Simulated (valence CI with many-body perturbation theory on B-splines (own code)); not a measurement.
# Lr97+: calculated level list

Level of theory: valence CI with perturbative core correlation (CI+MBPT): four valence electrons over a frozen Dirac-Fock core [He], radial functions for each j: 11 s, 11 p, 10 d, 8 f, 5 g, 2 h, with the one-electron correlation potential Σ1, the two-electron term Σ2, the three-electron term Σ3, Breit, model QED; selected CI, second order for the rest, scaled by the run's own slope (own B-spline code, finite nucleus).

The last digits are not significant, and no measured levels were compared; by estimate large intervals hold to a few tenths of a per cent, small ones and those within an open d or f shell to about a per cent. Among the levels kept, up to 1200 cm⁻¹ of a level comes from second order outside the variational space, and about a tenth of that is noise between levels of different J, which matters for small intervals.

Levels 136 to 164 of 164, with energies above the lowest level, (2s^2 2p1/2^2) J=0. "Leading %" is the weight of the configuration and term that name the level; weights of strongly mixed levels are sums over their largest components and can fall short, so below about 35 % the name and the second component can differ from the true leading terms, or belong to a minority configuration. In the jj column 3d3/2^4 stands for four electrons in 3d with j = 3/2. Lifetimes count E1, E2, E3, M1 and M2 decay at the calculated energies, and are blank where another channel may lead or the interval is too uncertain; long ones can be off by a factor of two.

```
No.  Configuration  Term  J  E (× 10³ cm⁻¹)  Leading %      g  Lifetime  Second component                    Leading jj
136        2s2p²3d    ³F  3          277310         37  1.292    124 as   34 % 2s2p²3d ⁵P   2s 2p1/2 2p3/2 3d5/2 (98 %)
137        2s2p²3d    ³D  1          277520         33  1.154    184 as   23 % 2s2p²3d ³P   2s 2p1/2 2p3/2 3d5/2 (94 %)
138        2s2p²3d    ³D  3          277580         52  1.209    181 as   20 % 2s2p²3d ¹F   2s 2p1/2 2p3/2 3d5/2 (93 %)
139        2s2p²3d    ³F  4          277620         60  1.180    130 as   19 % 2s2p²3d ¹G  2s 2p1/2 2p3/2 3d5/2 (100 %)
140        2s2p²3d    ¹D  2          277690         35  1.111    192 as   21 % 2s2p²3d ³P   2s 2p1/2 2p3/2 3d5/2 (97 %)
141        2s2p²3d    ³D  1          277770         24  0.972    237 as   17 % 2s2p²3d ¹P   2s 2p1/2 2p3/2 3d5/2 (56 %)
142          2p³3p    ³D  3          277860         47  1.288    467 as     20 % 2p³3p ⁵P    2p1/2^2 2p3/2 3p3/2 (88 %)
143        2s2p²3d    ³P  0          277950         53           156 as   40 % 2s2p²3d ¹S   2s 2p1/2 2p3/2 3d5/2 (95 %)
144        2s2p²3d    ¹P  1          278020         19  1.177    259 as     13 % 2p³3p ¹P   2s 2p1/2 2p3/2 3d5/2 (50 %)
145          2p³3p    ³P  2          278260         44  1.287    546 as     15 % 2p³3p ¹D    2p1/2^2 2p3/2 3p3/2 (91 %)
146        2s2p²3d    ³F  4          278500         47  1.087    391 as   30 % 2s2p²3d ³G  2s 2p1/2 2p3/2 3d5/2 (100 %)
147        2s2p²3d    ³D  3          278530         42  1.219    556 as   25 % 2s2p²3d ³F   2s 2p1/2 2p3/2 3d5/2 (96 %)
148          2p³3p    ³P  0          278660         64           590 as     30 % 2p³3p ¹S    2p1/2^2 2p3/2 3p3/2 (94 %)
149        2s2p²3d    ¹F  3          278680         43  1.051    113 as   34 % 2s2p²3d ³F  2s 2p1/2 2p3/2 3d5/2 (100 %)
150        2s2p²3d    ³P  1          278710         43  1.399    161 as   23 % 2s2p²3d ³S  2s 2p1/2 2p3/2 3d5/2 (100 %)
151        2s2p²3d    ³P  2          278730         49  1.220    111 as   14 % 2s2p²3d ³D   2s 2p1/2 2p3/2 3d5/2 (95 %)
152        2s2p²3d    ³D  2          278760         42  1.081    157 as   26 % 2s2p²3d ¹D  2s 2p1/2 2p3/2 3d5/2 (100 %)
153          2p³3d   ³D°  2          278800         33  1.009    806 as    19 % 2p³3d ³F°    2p1/2^2 2p3/2 3d3/2 (99 %)
154          2p³3d   ³F°  3          278880         27  1.022   1.20 fs    22 % 2p³3d ³G°    2p1/2^2 2p3/2 3d3/2 (99 %)
155          2p³3d   ³D°  1          278950         37  1.023    449 as    27 % 2p³3d ³P°    2p1/2^2 2p3/2 3d3/2 (99 %)
156          2p³3d   ³P°  0          279060         66          1.89 fs    23 % 2p³3d ⁵D°    2p1/2^2 2p3/2 3d3/2 (99 %)
157          2p³3d   ³F°  4          282490         52  1.206   2.22 fs    23 % 2p³3d ⁵D°    2p1/2^2 2p3/2 3d5/2 (99 %)
158          2p³3d   ³D°  2          282640         33  1.186    213 as    22 % 2p³3d ¹D°    2p1/2^2 2p3/2 3d5/2 (99 %)
159          2p³3d   ³D°  3          282810         49  1.192   99.4 as    14 % 2p³3d ¹F°    2p1/2^2 2p3/2 3d5/2 (99 %)
160          2p³3d   ¹P°  1          283010         31  1.095    144 as    28 % 2p³3d ³P°    2p1/2^2 2p3/2 3d5/2 (99 %)
161        2s²2p5s   ³P°  0          287380        100          1.78 fs                           2s^2 2p1/2 5s (100 %)
162        2s²2p5s   ³P°  1          287390         67  1.270   1.63 fs  33 % 2s²2p5s ¹P°         2s^2 2p1/2 5s (100 %)
163        2s²2p5p    ³D  1          287610         74  0.601   2.34 fs   22 % 2s²2p5p ¹P      2s^2 2p1/2 5p1/2 (100 %)
164        2s²2p5p    ³P  0          287720         67          2.36 fs   33 % 2s²2p5p ¹S      2s^2 2p1/2 5p1/2 (100 %)
```

Timing: the run behind this took 81 s (wall time) on one thread of Intel Xeon Platinum 8488C (Sapphire Rapids). The host was shared, so the time is rough.
